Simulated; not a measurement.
Task: Coulomb parameter of the 5f shell of neutral neptunium in the model configuration [Rn] 5f3 6d1 7s2 7p1, as a second difference U = [E(n + 0.25) + E(n - 0.25) - 2 E(n)] / (0.25)^2 with all orbitals relaxed. "Bare": the charge of the atom changes with n. "Screened": the 7p shell takes up the change at fixed total charge, which measures U(5f,5f) + U(7p,7p) - 2 U(5f,7p). All-electron calculation, scalar-relativistic Kohn-Sham, PBEsol, spin-unpolarised, spherical densities, point nucleus. Program: a radial shooting solver on a logarithmic mesh with Libxc functionals. Estimate both.

Result: U(bare) = 10.693 eV, U(screened by 7p) = 5.290 eV, against the Slater integral F0(5f,5f) = 18.844 eV with frozen orbitals. The step up makes a negative ion, whose loosely bound charge lowers the bare value.

Timing: 5 timed runs behind this took 0.17 to 0.19 s of wall time each (median 0.18 s), on one thread (processor not recorded).
